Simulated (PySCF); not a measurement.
Compound: C₆H₉F.
Structure used (GFN2-xTB), in Å, numbered top down from 1:
```
atom  x, y, z in Å
F1    -0.093    2.723   -0.835
C2     0.026    1.425   -0.446
C3     1.214    0.849   -0.423
C4     1.394   -0.575    0.004
C5     0.158   -1.104    0.727
C6    -1.105   -0.734   -0.045
C7    -1.269    0.784   -0.070
H8     2.091    1.397   -0.732
H9     1.597   -1.184   -0.883
H10    2.271   -0.652    0.650
H11    0.106   -0.666    1.726
H12    0.229   -2.187    0.837
H13   -1.025   -1.109   -1.067
H14   -1.982   -1.192    0.416
H15   -1.580    1.150    0.914
H16   -2.039    1.084   -0.785
```

The closed-shell SCF was solved with PySCF and density fitting under several settings on one GFN2-xTB geometry (grid level 2 and gas phase unless stated).

```tsv
settings	basis functions	SCF cycles	E (Eh)	HOMO (eV)	LUMO (eV)	dipole (D)
PBE0/pcSseg-1	164	14	-333.4721	-6.88	0.71	1.98
PBE0/def2-SVPD	215	14	-333.2875	-6.91	0.49	2.07
PW91/STO-3G	44	14	-329.4813	-2.74	3.02	0.76
X3LYP/ANO-RCC-VDZP	143	14	-333.8426	-6.57	0.04	2.15
BP86/STO-3G, grid level 1	44	9	-329.6172	-2.75	3.01	0.75
PBE/def2-SVPD	215	15	-333.2500	-5.70	-0.43	1.97
```

**Question.** Estimate the row for these settings: PBE0/pcSseg-0.

**Answer.** 
| settings | basis functions | SCF cycles | E (Eh) | HOMO (eV) | LUMO (eV) | dipole (D) |
| --- | --- | --- | --- | --- | --- | --- |
| PBE0/pcSseg-0 | 81 | 13 | -332.7591 | -6.95 | 0.82 | 2.07 |

**Question.** Over all rows, what range does the HOMO–LUMO gap span?

**Answer.** From 5.27 eV (PBE/def2-SVPD) to 7.77 eV (PBE0/pcSseg-0). The functional of the narrowest has no exact exchange, that of the widest 25 % exact exchange.

**Question.** And the dipole moment?

**Answer.** From 0.75 D (BP86/STO-3G, grid level 1) to 2.15 D (X3LYP/ANO-RCC-VDZP); the largest is 2.87 times the smallest, and the median is 1.98 D.

**Question.** Compare two rows with the functional PBE0: PBE0/pcSseg-0 and PBE0/def2-SVPD. Which energy is lower, and by how much?

**Answer.** PBE0/def2-SVPD (215 functions) lies 0.5284 Eh or 332 kcal/mol below PBE0/pcSseg-0 (81 functions).

Cycle counts include a coarse-grid stage where the run had one. ANO-RCC sets were contracted for a scalar-relativistic Hamiltonian, but ran non-relativistically here.

One conformer stands for the species.

Run times: 7 timed runs behind this (inputs of 16 atoms) took 4.2 to 36 s of wall time each (median 19 s), on one thread of Arm Neoverse V1. For example: BP86/STO-3G NMR shielding, 4.2 s; PW91/STO-3G NMR shielding, 6.9 s; PBE0/pcSseg-0 indirect spin-spin coupling, 10 s; PBE0/pcSseg-1 NMR shielding, 19 s; X3LYP/ANO-RCC-VDZP NMR shielding, 30 s; TDDFT PBE0/def2-SVPD, 30 s. This isn't a like-for-like benchmark. The hosts were shared with other jobs.
